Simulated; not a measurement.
Cartesian coordinates (Å):
```xyz
9

N      1.9766     0.1941     0.1938
B      0.6476    -0.1218     0.2297
C     -0.6882    -0.5278     0.1927
N     -1.8386     0.1145    -0.3643
H      2.5748    -0.0138    -0.5921
H      2.4616     0.6527     0.9498
H     -0.9002    -1.5221     0.5783
H     -2.5973     0.1739     0.3048
H     -1.6362     1.0503    -0.6889
```
Charge 0, multiplicity 1.

Level of theory: frozen-core CCSD(T)/cc-pVTZ // B3LYP-D3(BJ)/def2-TZVP.

* **HF energy**: -174.39653 Ha
* **MP2 correlation energy**: -0.68095 Ha

Estimate the CCSD correlation energy, the (T) correction, the total energy and the T1 diagnostic.


```
Item                             Value
-----------------------  -------------
CCSD correlation energy    -0.70911 Ha
(T) correction             -0.03023 Ha
CCSD(T) total energy     -175.13586 Ha
T1 diagnostic                    0.013
```
